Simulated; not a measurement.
`N=CC=S` + `C[SiH](O)Cl` → `C[SiH](Cl)OC=S` + `C=N`  (substitution at a C–C bond)

Isolated molecules relaxed with PBE0-D4/def2-TZVP; ΔE leaves out vibrations. CCSD(T)/CBS adds triple-zeta CCSD(T) − MP2 to the extrapolated MP2 energy (def2 sets, frozen cores). This one scheme is used for every species. Functionals use def2-TZVPP. B3LYP here is the variant with VWN-RPA as its local correlation; programs differ in this. One conformer a species, not always the lowest.

(1) Is it downhill or uphill in electronic energy at CCSD(T)/CBS, and by how much? (Best estimate.)

(2) What do these levels give: PBE-D4, B3LYP-D4, ωB97X-V, ωB97M-V, B2PLYP, r2SCAN, PBE0, B3LYP, HF/def2-TZVPP, MP2/def2-QZVPP, SCS-MP2/def2-QZVPP, MP2/CBS(def2)? (Best estimate.)

Largest T1 diagnostic among the species: 0.015.

## Answers

(1) Computed: Uphill: ΔE = +0.33 eV.

(2) The calculation gave: PBE-D4 0.23, B3LYP-D4 0.21, ωB97X-V 0.22, ωB97M-V 0.25, B2PLYP 0.26, r2SCAN 0.24, PBE0 0.27, B3LYP 0.23, HF/def2-TZVPP 0.18, MP2/def2-QZVPP 0.35, SCS-MP2/def2-QZVPP 0.32, MP2/CBS(def2) 0.36 eV.

In def2-TZVPP, CCSD(T) changes the Hartree–Fock value by +0.14 eV (the triples alone add +0.01 eV) and MP2 changes it by +0.17 eV.

Wall-clock times of runs on species here (5 to 11 atoms): PBE-D4/def2-TZVPP single point (4 runs), 1.2 to 3.5 s each on 2 to 4 threads; PBE0-D4/def2-TZVP vibrational analysis (3 runs), 11 s to 2.5 min each on 2 threads. They ran on Arm Neoverse V1 or Intel Xeon Platinum 8488C (where recorded). Some hosts were shared, and the program was a development build.
